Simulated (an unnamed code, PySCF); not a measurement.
Gas-phase reaction in SMILES: [SiH3][Si](Cl)(Cl)Cl -> [SiH2][Si](Cl)(Cl)Cl + H atom (the H-Si bond at the site shown breaks; other sites are not compared here)
Structures are relaxed separately at B3LYP-D3(BJ)/def2-TZVP in the unnamed code, one conformer each, not searched for the lowest.
Geometry of the first species:
```xyz
8

Si    -2.2044     0.1564    -0.5742
Si     0.0475    -0.0034     0.0124
Cl     0.9774    -1.4810    -1.0731
Cl     0.2477    -0.4492     2.0093
Cl     1.0201     1.7710    -0.3513
H     -2.8575    -1.1389    -0.2842
H     -2.8218     1.2369     0.2256
H     -2.2920     0.4675    -2.0178
```

Property: bond dissociation energy (0 K, with B3LYP-D3(BJ) harmonic zero-point energies from PySCF), in kJ/mol. Cores are frozen in the correlated levels unless marked. UHF or UKS for open shells. Spin-orbit coupling is left out. Non-relativistic. CBS(X,Y): correlation extrapolated as X^-3; Hartree-Fock from the larger set.

CCSD(T)/CBS(cc-pV(T+d)Z,cc-pV(Q+d)Z) (unnamed code) gives 369.1 kJ/mol.

Q: Another calculation gave 352.3 kJ/mol. Which level was it?
A) SVWN5/def2-TZVPD (unnamed code)
B) wB97M-V/def2-TZVPD (unnamed code)
C) revPBE/def2-TZVPD (unnamed code)
D) PBE-QIDH/def2-TZVPD (unnamed code)

A: D, PBE-QIDH/def2-TZVPD (unnamed code). The others give 368.8 (wB97M-V), 338.1 (revPBE), 383.0 (SVWN5) kJ/mol.
